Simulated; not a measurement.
Consider the substitution at a C–C bond: `N#CCC(F)(F)F` + H₂Se → `N#CC[SeH]` + `FC(F)F`.

Isolated molecules relaxed with PBE0-D4/def2-TZVP; ΔE leaves out vibrations. CCSD(T)/CBS is the MP2 limit (def2-TZVPP, def2-QZVPP) plus CCSD(T) − MP2 in def2-TZVPP, frozen cores. This one scheme is used for every species. DFT in def2-TZVPP. For Se outer-core shells are correlated without core-valence functions, which leaves a few kJ/mol of doubt a bond. Scalar relativity is left out up to krypton. One conformer a species, not always the lowest.

CCSD(T)/CBS gives +23.2 kJ/mol.

(1) Another level gave +27.5 kJ/mol. Which?
A. r2SCAN-D4/def2-TZVPP
B. PBE-D4/def2-TZVPP
C. CCSD/def2-TZVPP
D. BLYP/def2-TZVPP

(2) What do rigid-rotor, harmonic-oscillator terms from PBE0-D4/def2-TZVP frequencies (298.15 K, 1 bar) make of the CCSD(T)/CBS value? (Best estimate.)

Largest T1 diagnostic among the species: 0.012.

## Answers

(1) A. r2SCAN-D4 27.5, BLYP 13.8, PBE-D4 18.7, CCSD/def2-TZVPP 23.3 kJ/mol.

(2) The program gave: ΔZPE = +10.8 kJ/mol, ΔH = +32.3 kJ/mol, ΔS = 15 J/(mol·K), ΔG = +27.8 kJ/mol.

From BLYP to BHLYP (50 % exact exchange), in def2-TZVPP and without D4, ΔE moves by +9.9 kJ/mol. Leaving LDA and LC-ωPBE aside and taking each functional with its dispersion term where it has one, the values, not all of them listed here, spread over 16.2 kJ/mol, from BLYP-D4 to B97M-V. LDA lies +16.1 kJ/mol from PBE without D4. At CCSD(T), def2-SVP lies +21.5 kJ/mol from the extrapolated value and def2-TZVPP −0.9 kJ/mol.

CCSD(T)/CBS has its own doubt, a few kJ/mol and more with outer-core shells, so smaller differences from it don't rank the levels.

Wall times of runs on species here (3 to 9 atoms): BLYP-D4/def2-TZVPP single point (4 runs), 0.5 to 2.7 s each on 2 to 4 threads; PBE0-D4/def2-TZVP vibrational analysis (4 runs), 4.5 to 93 s each on 2 to 4 threads, plus one NVIDIA H100 GPU for one of the runs. They ran on AMD EPYC 7R13 or Arm Neoverse V2. The hosts and some GPUs were shared, so the times are rough. The program was a development build.
